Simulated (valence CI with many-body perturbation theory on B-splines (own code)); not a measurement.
Energy levels of Mt LXXIX

Computed by valence CI with perturbative core correlation (CI+MBPT): three valence electrons over a frozen Dirac-Fock core [Ar] 3d10, radial functions for each j: 9 s, 9 p, 8 d, 6 f, 3 g, 1 h, with the one-electron correlation potential Σ1 (screened to all orders), the two-electron term Σ2, the three-electron term Σ3, Breit, model QED; selected single and double excitations, second order for the rest, scaled by the run's own slope (own B-spline code, finite nucleus).

No measured spectrum was set against this ion. As an estimate, large intervals hold to a few tenths of a per cent, small ones and those within an open d or f shell to about a per cent.

Levels 1 to 33 of 33, with energies above the lowest level, (4s^2 4p1/2) J=1/2. "Leading %" is the weight of the configuration and term that name the level; weights of strongly mixed levels are sums over their largest components and can fall short, so below about 35 % the name and the second component can differ from the true leading terms, or belong to a minority configuration. In the jj column 3d3/2^4 stands for four electrons in 3d with j = 3/2.

```csv
No.,Configuration,Term,J,E (eV),Leading %,Second component,g,Leading jj
1,4s2 4p,2P°,1/2,0.0,100,,0.645,4s^2 4p1/2 (100 %)
2,4s 4p2,4P,1/2,202.2,47,32 % 4s 4p2 2S,2.025,4s 4p1/2^2 (100 %)
3,4s2 4p,2P°,3/2,820.8,100,,1.320,4s^2 4p3/2 (100 %)
4,4s 4p2,4P,3/2,997.3,87,10 % 4s 4p2 2D,1.611,4s 4p1/2 4p3/2 (100 %)
5,4s 4p2,2D,5/2,1012.9,65,35 % 4s 4p2 4P,1.323,4s 4p1/2 4p3/2 (99 %)
6,4s 4p2,2D,3/2,1031.9,54,38 % 4s 4p2 2P,1.016,4s 4p1/2 4p3/2 (95 %)
7,4s 4p2,2P,1/2,1035.1,68,32 % 4s 4p2 4P,1.303,4s 4p1/2 4p3/2 (100 %)
8,4s2 4d,2D,3/2,1117.2,95,,0.796,4s^2 4d3/2 (95 %)
9,4p3,2P°,3/2,1233.2,46,26 % 4p3 2D°,1.304,4p1/2^2 4p3/2 (94 %)
10,4s2 4d,2D,5/2,1265.2,99,,1.189,4s^2 4d5/2 (99 %)
11,4s 4p 4d,4F°,3/2,1278.4,75,19 % 4s 4p 4d 2D°,0.515,4s 4p1/2 4d3/2 (98 %)
12,4s 4p 4d,4F°,5/2,1293.7,38,36 % 4s 4p 4d 2F°,1.007,4s 4p1/2 4d3/2 (99 %)
13,4s 4p 4d,4D°,1/2,1316.2,52,42 % 4s 4p 4d 2P°,0.423,4s 4p1/2 4d3/2 (100 %)
14,4s 4p 4d,2P°,3/2,1321.1,32,27 % 4s 4p 4d 4D°,1.230,4s 4p1/2 4d3/2 (96 %)
15,4s 4p 4d,4P°,5/2,1443.4,38,32 % 4s 4p 4d 4D°,1.351,4s 4p1/2 4d5/2 (100 %)
16,4s 4p 4d,2F°,7/2,1456.1,41,36 % 4s 4p 4d 4F°,1.227,4s 4p1/2 4d5/2 (99 %)
17,4s 4p 4d,2F°,5/2,1465.9,50,24 % 4s 4p 4d 2D°,1.032,4s 4p1/2 4d5/2 (99 %)
18,4s 4p 4d,2P°,3/2,1468.4,40,31 % 4s 4p 4d 2D°,1.120,4s 4p1/2 4d5/2 (98 %)
19,4p2 4d,2D,3/2,1509.0,43,32 % 4p2 4d 4F,0.781,4p1/2^2 4d3/2 (99 %)
20,4s2 4f,2F°,5/2,1560.8,99,,0.846,4s^2 4f5/2 (99 %)
21,4s2 4f,2F°,7/2,1610.1,99,,1.132,4s^2 4f7/2 (99 %)
22,4p2 4d,2D,5/2,1671.9,36,18 % 4p2 4d 4D,1.185,4p1/2^2 4d5/2 (97 %)
23,4s 4p 4f,4G,5/2,1736.7,67,12 % 4s 4p 4f 4F,0.697,4s 4p1/2 4f5/2 (99 %)
24,4s 4p 4f,4G,7/2,1750.0,37,36 % 4s 4p 4f 2G,0.987,4s 4p1/2 4f5/2 (99 %)
25,4s 4p 4f,2D,5/2,1757.7,30,25 % 4s 4p 4f 2F,1.059,4s 4p1/2 4f5/2 (98 %)
26,4s 4p 4f,4F,3/2,1758.5,47,41 % 4s 4p 4f 2D,0.651,4s 4p1/2 4f5/2 (99 %)
27,4s 4p 4f,4D,7/2,1789.1,39,27 % 4s 4p 4f 4F,1.220,4s 4p1/2 4f7/2 (100 %)
28,4s 4p 4f,2G,9/2,1802.6,42,32 % 4s 4p 4f 4G,1.175,4s 4p1/2 4f7/2 (100 %)
29,4s 4p 4f,2G,7/2,1806.8,44,27 % 4s 4p 4f 2F,1.049,4s 4p1/2 4f7/2 (99 %)
30,4s 4p 4f,2D,5/2,1809.5,42,29 % 4s 4p 4f 2F,1.068,4s 4p1/2 4f7/2 (97 %)
31,4s 4p2,4P,5/2,1826.7,64,35 % 4s 4p2 2D,1.442,4s 4p3/2^2 (99 %)
32,4s 4p2,2S,1/2,1855.0,67,21 % 4s 4p2 4P,1.961,4s 4p3/2^2 (100 %)
33,4s 4p2,2P,3/2,1860.3,57,32 % 4s 4p2 2D,1.187,4s 4p3/2^2 (99 %)
```

The ionisation energy to 4s2 1S_0 of the next ion comes out as 7149.6 eV (NIST: 7150 ± 120 eV (theoretical)). All 33 levels together are meant to be complete up to 1899.8 eV.

Time and hardware: the calculation behind this needed 52 s on one thread of Arm Neoverse N1. The host was shared with other jobs.
